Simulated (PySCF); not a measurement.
The aim was a calculation of O4Ru, singlet, at a GFN2-xTB geometry (such geometries of metal compounds can be far from the true shape) (all electrons, no relativity) with SVWN5/3-21G in PySCF.

Input for PySCF:
```python
from pyscf import gto, scf, dft

mol = gto.M(
    atom='''
Ru   -0.00000000    0.00000000   -0.00000000
O     1.11719637    0.66144806   -0.94159510
O     0.71248096   -0.83185432    1.17159373
O    -0,91933211   -0.98382505   -0.87129751
O    -0.91034522    1.15423131    0.64129888
''',
    basis='3-21g',
    verbose=4,
)

mf = dft.RKS(mol)
mf.xc = 'lda,vwn'
mf.kernel()
```

What the program printed (banner, timings and long lists left out):

```
cycle= 30 E= -4710.54043784087  delta_E= -42.9  |g|=  3.8  |ddm|= 7.54
  HOMO = -0.144121839969381  LUMO = -0.0780313439244393  gap/eV = 1.79841
cycle= 31 E= -4711.8874392188  delta_E= -1.35  |g|= 2.63  |ddm|= 0.969
  HOMO = -0.301839487474283  LUMO = -0.194571733761855  gap/eV = 2.91890
cycle= 32 E= -4705.67504539978  delta_E= 6.21  |g|= 2.26  |ddm|= 4.26
  HOMO = -0.278371419068836  LUMO = -0.235372115287095  gap/eV = 1.17007
cycle= 33 E= -4712.12515316611  delta_E= -6.45  |g|= 2.73  |ddm|= 4.11
  HOMO = -0.282513140014405  LUMO = -0.18659339123702  gap/eV = 2.61011
cycle= 34 E= -4705.65803231137  delta_E= 6.47  |g|= 2.31  |ddm|= 4.14
  HOMO = -0.302926154378616  LUMO = -0.208198054360904  gap/eV = 2.57768
cycle= 35 E= -4705.60940419334  delta_E= 0.0486  |g|= 2.36  |ddm|= 0.0867
  HOMO = -0.238492418384756  LUMO = -0.230024210289834  gap/eV = 0.23043
cycle= 36 E= -4710.98052944545  delta_E= -5.37  |g|= 3.49  |ddm|= 3.98
  HOMO = -0.355479509000864  LUMO = -0.350303329791624  gap/eV = 0.14085
cycle= 37 E= -4692.62090169979  delta_E= 18.4  |g|= 3.11  |ddm|= 5.04
  HOMO = -0.347753812145069  LUMO = -0.332518066408617  gap/eV = 0.41459
cycle= 38 E= -4692.48977560585  delta_E= 0.131  |g|= 3.23  |ddm|= 3.02
  HOMO = 0.0577039989616943  LUMO = 0.0957242687168502  gap/eV = 1.03458
cycle= 39 E= -4710.72442679145  delta_E= -18.2  |g|= 3.64  |ddm|= 5.34
  HOMO = 0.058641188711904  LUMO = 0.122205657039937  gap/eV = 1.72968
cycle= 40 E= -4711.5461882725  delta_E= -0.822  |g|= 3.24  |ddm|= 1.65
  HOMO = 0.0630911044416496  LUMO = 0.12740472791913  gap/eV = 1.75006
cycle= 41 E= -4711.50175107331  delta_E= 0.0444  |g|= 3.27  |ddm|= 0.151
  HOMO = 0.153354034887722  LUMO = 0.174496693967664  gap/eV = 0.57532
cycle= 42 E= -4711.2914559516  delta_E= 0.21  |g|= 3.47  |ddm|= 0.722
  HOMO = 0.18952078667829  LUMO = 0.214726871429608  gap/eV = 0.68589
cycle= 43 E= -4709.21197848604  delta_E= 2.08  |g|= 4.08  |ddm|= 2.71
  HOMO = 0.161672281753642  LUMO = 0.204854670421728  gap/eV = 1.17505
cycle= 44 E= -4710.41677726918  delta_E= -1.2  |g|= 3.98  |ddm|= 2.72
  HOMO = 0.0691964142484305  LUMO = 0.170489417324292  gap/eV = 2.75632
cycle= 45 E= -4709.70163544205  delta_E= 0.715  |g|= 4.22  |ddm|= 0.785
  HOMO = -0.081021952757883  LUMO = 0.0402316653054862  gap/eV = 3.29948
cycle= 46 E= -4711.00352847172  delta_E= -1.3  |g|= 3.55  |ddm|= 0.646
  HOMO = -0.639419217243855  LUMO = -0.628776000743457  gap/eV = 0.28962
cycle= 47 E= -4692.17544559393  delta_E= 18.8  |g|= 3.41  |ddm|= 5.42
  HOMO = -0.213264226863833  LUMO = -0.150728782043344  gap/eV = 1.70168
cycle= 48 E= -4710.64462071233  delta_E= -18.5  |g|= 3.58  |ddm|= 5.38
  HOMO = -0.200838379283231  LUMO = -0.171445600599799  gap/eV = 0.79982
cycle= 49 E= -4710.88912404882  delta_E= -0.245  |g|= 3.47  |ddm|= 0.115

WARN: HOMO -0.174229397039099 == LUMO -0.174229396787358

cycle= 50 E= -4714.08996740299  delta_E= -3.2  |g|= 2.11  |ddm|= 2.33
SCF not converged.
SCF energy = -4714.08996740299
```

Problem. What went wrong, and how is it mended?

Solution. A coordinate of atom 4 has a decimal comma. The run doesn't converge: `SCF not converged.`. Mend: use a decimal point.
```diff
-O    -0,91933211   -0.98382505   -0.87129751
+O    -0.91933211   -0.98382505   -0.87129751
```
The mended run converges to -4715.36462 Eh.
